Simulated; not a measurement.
Calculated with an electronic-structure code (gas phase, PBE0-D4/def2-TZVP geometries, no zero-point term in ΔE). CCSD(T)/CBS is the MP2 limit (def2-TZVPP, def2-QZVPP) plus CCSD(T) − MP2 in def2-TZVPP, frozen cores. This one scheme is used for every species. Functionals use def2-TZVPP. One conformer a species, not always the lowest.

Consider the formal exchange of groups at a C–O bond: `BOC=C` + `CF` → `C=CCF` + `BO`.

`BOC=C`:

Cartesian coordinates in Å:
```
B -0.344 1.545 0.917
O 0.418 0.624 0.288
C -0.116 -0.504 -0.266
C 0.641 -1.397 -0.878
H 0.224 2.494 1.366
H -1.530 1.380 1.000
H -1.194 -0.598 -0.161
H 0.188 -2.280 -1.307
H 1.712 -1.265 -0.960
```

`CF`:

```xyz
5

C     0.012    0.013    0.058
F    -0.260   -0.278   -1.259
H     1.053   -0.238    0.272
H    -0.650   -0.575    0.698
H    -0.156    1.078    0.231
```

`C=CCF`:

Cartesian coordinates in Å:
```
C -0.024 -0.249 1.358
C 0.394 -0.403 0.112
C -0.135 0.343 -1.061
F -1.127 1.229 -0.704
H 0.405 -0.826 2.167
H -0.807 0.458 1.602
H 1.181 -1.115 -0.125
H 0.666 0.912 -1.548
H -0.553 -0.350 -1.802
```

`BO`:

```xyz
5

B     0.058    0.318    0.270
O     0.203   -0.362   -0.885
H     0.625    1.368    0.353
H    -0.613   -0.127    1.162
H    -0.272   -1.197   -0.900
```

```csv
level,ΔE (kJ/mol),difference from CCSD(T)/CBS
LDA (SPW92),-38.1,4.1
PBE-D4,-36.5,5.7
r2SCAN-D4,-38.1,4.1
CAM-B3LYP-D4,-35.9,6.3
BLYP,-30.9,11.3
CCSD/def2-SVP,-43.0,-0.8
HF/def2-TZVPP,-35.1,7.1
HF/CBS(def2),-34.1,8.1
MP2/CBS(def2),-44.9,-2.7
CCSD/CBS(def2),-42.6,-0.4
CCSD(T)/CBS,-42.2,0
```

Largest T1 diagnostic among the species: 0.014.

In def2-TZVPP, CCSD(T) changes the Hartree–Fock value by −6.3 kJ/mol (the triples alone add +0.4 kJ/mol) and MP2 changes it by −8.9 kJ/mol. Leaving LDA and LC-ωPBE aside and taking each functional with its dispersion term where it has one, the values, not all of them listed here, spread over 10.5 kJ/mol, from PBE-QIDH to BLYP-D4.

CCSD(T)/CBS has its own doubt, a few kJ/mol and more with outer-core shells, so smaller differences from it don't rank the levels.

Wall times of runs on species here (5 to 9 atoms): BLYP-D4/def2-TZVPP single point (4 runs), 0.55 to 1.8 s each on 2 to 4 threads; PBE0-D4/def2-TZVPP single point (4 runs), 0.55 to 2.4 s each on 2 to 4 threads; B3LYP-D4/def2-TZVPP single point (4 runs), 0.8 to 3 s each on 2 to 4 threads; LC-wPBE/def2-TZVPP single point (2 runs), 0.8 to 2.4 s each on 2 to 4 threads; MP2/def2-QZVPP single point, 6 s on 4 threads; PBE0-D4/def2-TZVP vibrational analysis (4 runs), 7.5 to 89 s each on 2 to 4 threads. The processor was AMD EPYC 7R13 (where recorded). Some hosts were shared with other jobs. The program was a development build.
